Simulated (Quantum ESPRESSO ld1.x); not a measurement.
The aim is neutral einsteinium in [Rn] 5f11 7s2. What will ld1.x (Quantum ESPRESSO 7.5) do with this input?

```
 &input
    zed=99.0,
    iswitch=1,
    rel=1,
    lsd=1,
    dft='PW',
    config='[Rn] 5f11 7s2',
    xmin=-14.0,
    prefix='ld1',
    max_out_wfc=37,
    file_charge='ld1.rho',
 /
```

Answer. Usable despite the warning. The mesh starts very near the nucleus, where rounding noise provokes warnings (final residual 6e-13); the energy differs from the default mesh by -0.000971 hartree, which is rather the error of the default start.

Output (excerpt):

```
     Program LD1 v.7.5 starts

     Message from routine scf:
     warning: convergence not achieved
     --------------------------- All-electron run ----------------------------

     scalar relativistic calculation

     atomic number is 99.00
     dft =PW   lsd =1 sic =0 latt =0  beta=0.20 tr2=1.0E-14
     Exchange-correlation= PW
                           (   1   4   0   0   0   0   0)
     mesh =2901 r(mesh) =  99.97100 a.u. xmin =-14.00 dx = 0.00800
     1 Ry =  13.60569312 eV, c = 137.03599908

     n l     nl                  e(Ry)          e(Ha)          e(eV)
     1 0     1S 1( 1.00)    -10236.4706     -5118.2353   -139274.2782
     2 0     2S 1( 1.00)     -1969.8311      -984.9156    -26800.9178
     2 1     2P 1( 3.00)     -1587.2990      -793.6495    -21596.3029
     3 0     3S 1( 1.00)      -508.6501      -254.3251     -6920.5372
     3 1     3P 1( 3.00)      -404.3985      -202.1993     -5502.1219
     4 0     4S 1( 1.00)      -134.8537       -67.4269     -1834.7784
     4 1     4P 1( 3.00)      -100.9504       -50.4752     -1373.4998
     3 2     3D 1( 5.00)      -324.7470      -162.3735     -4418.4080
     5 0     5S 1( 1.00)       -30.9001       -15.4500      -420.4171
     5 1     5P 1( 3.00)       -20.0461       -10.0231      -272.7413
     4 2     4D 1( 5.00)       -70.6411       -35.3206      -961.1214
     6 0     6S 1( 1.00)        -4.3453        -2.1726       -59.1207
     5 2     5D 1( 5.00)        -9.7198        -4.8599      -132.2442
     4 3     4F 1( 7.00)       -39.7706       -19.8853      -541.1071
     6 1     6P 1( 3.00)        -1.8539        -0.9269       -25.2231
     5 3     5F 1( 7.00)        -0.3973        -0.1986        -5.4054
     7 0     7S 1( 1.00)        -0.3145        -0.1573        -4.2795
     1 0     1S 2( 1.00)    -10236.4707     -5118.2353   -139274.2786
     2 0     2S 2( 1.00)     -1969.8293      -984.9146    -26800.8927
     2 1     2P 2( 3.00)     -1587.2972      -793.6486    -21596.2783
     3 0     3S 2( 1.00)      -508.6213      -254.3107     -6920.1457
     3 1     3P 2( 3.00)      -404.3683      -202.1841     -5501.7104
     4 0     4S 2( 1.00)      -134.8324       -67.4162     -1834.4881
     4 1     4P 2( 3.00)      -100.9306       -50.4653     -1373.2305
     3 2     3D 2( 5.00)      -324.7223      -162.3611     -4418.0716
     5 0     5S 2( 1.00)       -30.8108       -15.4054      -419.2024
     5 1     5P 2( 3.00)       -19.9362        -9.9681      -271.2458
     4 2     4D 2( 5.00)       -70.6193       -35.3096      -960.8244
     6 0     6S 2( 1.00)        -4.2375        -2.1187       -57.6536
     5 2     5D 2( 5.00)        -9.5952        -4.7976      -130.5498
     4 3     4F 2( 7.00)       -39.7404       -19.8702      -540.6955
     6 1     6P 2( 3.00)        -1.7783        -0.8891       -24.1947
     5 3     5F 2( 4.00)        -0.2820        -0.1410        -3.8368
     7 0     7S 2( 1.00)        -0.3048        -0.1524        -4.1475

     final scf error:  5.7E-13 reached in 201 iterations

     Etot =  -67629.359423 Ry,  -33814.679711 Ha, -920144.310410 eV
     Total magnetization:    3.00 Bohr mag.

     Ekin =   82593.426039 Ry,   41296.713019 Ha, 1123740.808657 eV
     Encl = -174079.888677 Ry,  -87039.944339 Ha,-2368477.544229 eV
     Eh   =   24905.905531 Ry,   12452.952765 Ha,  338862.107603 eV
     Exc  =   -1048.802315 Ry,    -524.401157 Ha,  -14269.682441 eV
```

Run on one thread of a shared host, so times are rough (Intel(R) Xeon(R) Processor @ 2.60GHz): 3.1 s of CPU time, 3.2 s wall, 201 iterations on 2901 mesh points.
